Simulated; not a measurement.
Someone meant to run CCSD/STO-3G on C3H9O3Si, charge +1, singlet, at a GFN2-xTB geometry (a state made from the parent by changing its charge).

Input for the program:
Input:
```yaml
crystal:
  periodic: [false, false, false]
  atoms:
    - {symbol: C, position_ang: [-0.74134480, 2.70764954, -0.13138883]}
    - {symbol: O, position_ang: [0.08288275, 1.55676876, 0.03888895]}
    - {symbol: Si, position_ang: [-0.00018666, -0.00012972, -0.00036092]}
    - {symbol: O, position_ang: [1.27315413, -0.85519734, 0.28185957]}
    - {symbol: C, position_ang: [2.65468481, -0.70194695, 0.59916505]}
    - {symbol: O, position_ang: [-1.35521901, -0.70150624, -0.32290310]}
    - {symbol: C, position_ang: [-1.91367944, -2.00557167, -0.46569038]}
    - {symbol: H, position_ang: [-1.76008710, 2.43681533, -0.39725625]}
    - {symbol: H, position_ang: [-0.73429349, 3.26119541, 0.80686588]}
    - {symbol: H, position_ang: [-0.29799489, 3.31539997, -0.91936458]}
    - {symbol: H, position_ang: [2.92959563, 0.34476500, 0.70301109]}
    - {symbol: H, position_ang: [2.83785412, -1.23143511, 1.53348060]}
    - {symbol: H, position_ang: [2.82760245, -0.84001760, 0.35863892]}
    - {symbol: H, position_ang: [-2.69702564, -2.11386226, 0.28364450]}
    - {symbol: H, position_ang: [-2.34819599, -2.06926013, -1.46268203]}
    - {symbol: H, position_ang: [-1.16282244, -2.78092662, -0.33533620]}
basis:
  gaussian:
    orbitals: STO-3G
total_charge: 1
magnetization: {spin_polarized: false}
correlation: {method: ccsd}
```

Output, abridged:

```
Functional definition: HF
653 factors; integrals over basis functions are off by at most 2.9e-5 eV
mean field evaluation 1: about -16904.9103 eV, gradient 3.2e1 eV
mean field evaluation 2: about -16905.2154 eV, gradient 3.2e1 eV
mean field evaluation 4: about -16908.7430 eV, gradient 1.5e0 eV
mean field evaluation 8: about -16908.7511 eV, gradient 1.8e-4 eV
mean field evaluation 16: about -16908.7505 eV, gradient 4.2e-1 eV
mean field -16908.75107177 eV, -621.3851407244 hartree, gradient 3.2e-6 eV, S^2 0.000000; 0 other end points of the search recorded, 0 dependent functions left out
11 core orbitals not correlated
reference -16908.75107177 eV, -621.3851407244 hartree; 21, 21 occupied and 16, 16 virtual orbitals, 653 factors
second order -8.14031565 eV of doubles, -0.00000000 eV of singles
cycle   1  -9.14825199 eV  change    -1.0e0 eV  update   1.4e-1
cycle   2  -9.81621589 eV  change   -6.7e-1 eV  update   4.3e-2
cycle   3  -10.01834696 eV  change   -2.0e-1 eV  update   2.4e-2
cycle   4  -10.02701578 eV  change   -8.7e-3 eV  update   5.2e-3
cycle   5  -10.02519419 eV  change    1.8e-3 eV  update   2.3e-3
cycle   6  -10.02406888 eV  change    1.1e-3 eV  update   8.4e-4
cycle   7  -10.02404260 eV  change    2.6e-5 eV  update   2.8e-4
cycle   8  -10.02413783 eV  change   -9.5e-5 eV  update   1.0e-4
cycle   9  -10.02418861 eV  change   -5.1e-5 eV  update   2.3e-5
cycle  10  -10.02420375 eV  change   -1.5e-5 eV  update   8.2e-6
Total energy: -16918.77527552 eV, -621.7535234176 hartree
```

**Question.** What went wrong, and how is it mended?

**Answer.** Two atoms were placed far too close. The run ends without an error, but with the wrong result: -621.75352 Eh against -624.84639 Eh for the correct input (3.09 Eh). Mend: move them back to a bonding distance.
```diff
-    - {symbol: H, position_ang: [2.82760245, -0.84001760, 0.35863892]}
+    - {symbol: H, position_ang: [3.23107694, -1.16218244, -0.20258873]}
```
